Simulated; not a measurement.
Pa52+, 39 electrons, occupied as [Kr] 4d3. All-electron calculation, non-relativistic Kohn-Sham, PBE, spin-polarised, spherical densities, point nucleus; open shells are filled with parallel spins first (spin-orbit coupling, left out, can overturn this in heavy ions); relativity is left out, which matters for an element this heavy. Program: a radial shooting solver on a logarithmic mesh with Libxc functionals.

Normalised radial functions P(r) = r R(r), r in bohr:

| r | 4s down | 4p down |
|---|---|---|
| 0.001523 | 0.2170 | 0.0097 |
| 0.002236 | 0.2976 | 0.0203 |
| 0.003283 | 0.3941 | 0.0418 |
| 0.004819 | 0.4940 | 0.0838 |
| 0.007075 | 0.5652 | 0.1626 |
| 0.01039 | 0.5465 | 0.2996 |
| 0.01513 | 0.3576 | 0.5051 |
| 0.02221 | -0.0700 | 0.7612 |
| 0.03261 | -0.6377 | 0.9263 |
| 0.04788 | -0.9257 | 0.7086 |
| 0.07029 | -0.3475 | -0.1332 |
| 0.1024 | 0.8976 | -1.1438 |
| 0.1503 | 1.1856 | -1.0003 |
| 0.2207 | -0.6531 | 0.8592 |
| 0.324 | -2.1184 | 2.0995 |
| 0.4756 | -1.1859 | 1.1568 |
| 0.6927 | -0.1839 | 0.1871 |
| 1.017 | -0.0050 | 0.0056 |
| 1.493 | 0.0000 | 0.0000 |

4s down: eigenvalue -3285.7 eV, 3 radial nodes at r = 0.0211, 0.0786, 0.198 bohr, <r> = 0.333 bohr, 90 % of the charge inside 0.469 bohr. 4p down: eigenvalue -3166.3 eV, 2 radial nodes at r = 0.0670, 0.189 bohr, <r> = 0.329 bohr, 90 % of the charge inside 0.467 bohr.

Run time: the calculation behind this took 0.16 s on one thread (processor not recorded).
